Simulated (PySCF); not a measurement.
H₃B₃O₃, charge -1, doublet, geometry from GFN2-xTB (a state made from the parent by changing its charge; the spin is typed, not shown lowest).

Here is a job for PySCF.
```python
from pyscf import gto, scf, mp

mol = gto.Mole()
mol.atom = '''
    B    -0.60728257    1.19685265    0.16902071
    O    -1.40348450    0.03382337    0.16762818
    B    -0.69503032   -1.15694414   -0.09071650
    O     0.61276089   -1.23313937   -0.19279040
    B     1.48170512   -0.05401672   -0.01105707
    O     0.70335584    1.19703216    0.07537462
    H    -1.20229179    2.23220637    0.28760299
    H    -1.36553159   -2.14663289   -0.19559398
    H     2.36980431    0.00323830   -0.82994389
'''
mol.basis = 'pc-1'
mol.charge = -1
mol.spin = 1
mol.verbose = 3
mol.build()

mf = scf.UHF(mol)
mf.kernel()

pt = mp.MP2(mf, frozen=6)
pt.kernel()
print('E(MP2) = %.10f' % pt.e_tot)
mf.analyze()
```

What does this run give for the total energy, nuclear repulsion energy, SCF-reference <S^2>, MP2 correlation energy, number of basis functions?


The total energy is -301.3333 Eh and the nuclear repulsion energy comes out as 198.3686 Eh. The SCF-reference <S^2> is 0.753 and the MP2 correlation energy comes out as -0.7844 Eh. The number of basis functions is 99.

These values belong to the state on which the SCF converged, which isn't shown to be the lowest.
